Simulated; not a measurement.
Ag, charge -1, triplet (another spin typed on purpose, not shown lowest) (core potentials on Ag) (a gas-phase anion, which may not be bound at this level); PBE0/def2-TZVP.

The input:
Input:
```yaml
crystal:
  periodic: [false, false, false]
  atoms:
    - {symbol: Ag, position_ang: [0.00000000, 0.00000000, 0.00000000]}
basis:
  gaussian:
    orbitals: def2-TZVP
hamiltonian:
  xc: pbe0
total_charge: -1
magnetization: {spin_polarized: true, initial_magnetization: 2}
```

What the program printed (banner, timings and long lists left out):

```
Functional definition: PBE0
266 factors; integrals over basis functions are off by at most 2.7e-4 eV
mean field evaluation 1: about -3979.3622 eV, gradient 6.9e1 eV
mean field evaluation 2: about -3971.3827 eV, gradient 9.9e1 eV
mean field evaluation 4: about -3997.8960 eV, gradient 2.2e0 eV
mean field evaluation 8: about -3998.1425 eV, gradient 8.6e-2 eV
mean field evaluation 16: about -3998.1426 eV, gradient 1.6e-5 eV
mean field evaluation 32: about -3998.0456 eV, gradient 1.0e-1 eV
mean field evaluation 64: about -3998.1399 eV, gradient 3.9e-1 eV
mean field -3998.14262808 eV, -146.9290315435 hartree, gradient 1.6e-5 eV, S^2 2.001730; 4 other end points of the search recorded, 0 dependent functions left out
reference -3998.14264668 eV, -146.9290322272 hartree; 11, 9 occupied and 29, 31 virtual orbitals, 266 factors
Total energy: -3998.14264668 eV, -146.9290322272 hartree
```
